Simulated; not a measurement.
Species: Au4+. Configuration: [Xe] 4f14 5d7 (the NIST ground configuration). Method: scalar-relativistic Kohn-Sham, SCAN, spin-polarised, spherical densities, finite nucleus; open shells are filled with parallel spins first (spin-orbit coupling, left out, can overturn this in heavy ions); meta-GGA in the generalised Kohn-Sham scheme; Fermi nuclear charge, rms radius 5.4371 fm; computed with a radial shooting solver on a logarithmic mesh with Libxc functionals.

Unscreened Slater integrals over Kohn-Sham orbitals (hartree). They are taken over the spin-up orbitals.

F0(5d,5d): 0.65735
F2(5d,5d): 0.34741
F4(5d,5d): 0.23264
F0(5d,5p): 0.73324
F2(5d,5p): 0.37231
G1(5d,5p): 0.45252
G3(5d,5p): 0.28209
F0(5d,4f): 0.84098
F2(5d,4f): 0.20529
F4(5d,4f): 0.096937
G1(5d,4f): 0.066813
G3(5d,4f): 0.063913
G5(5d,4f): 0.051425
F0(5p,5p): 0.85069
F2(5p,5p): 0.46057
F0(5p,4f): 1.0461
F2(5p,4f): 0.32574
G2(5p,4f): 0.12279
G4(5p,4f): 0.10428
F0(4f,4f): 1.8351
F2(4f,4f): 0.91218
F4(4f,4f): 0.58105
F6(4f,4f): 0.42062

Derived for the open shells (J is the average intra-shell exchange parameter used in DFT+U). 5d: Racah B = F2/49 - 5 F4/441 = 0.004452 hartree, C = 35 F4/441 = 0.01846 hartree, C/B = 4.15, F4/F2 = 0.670, J = (F2 + F4)/14 = 0.04143 hartree.

The calculation behind this took 0.23 s of wall time on one thread (processor not recorded).
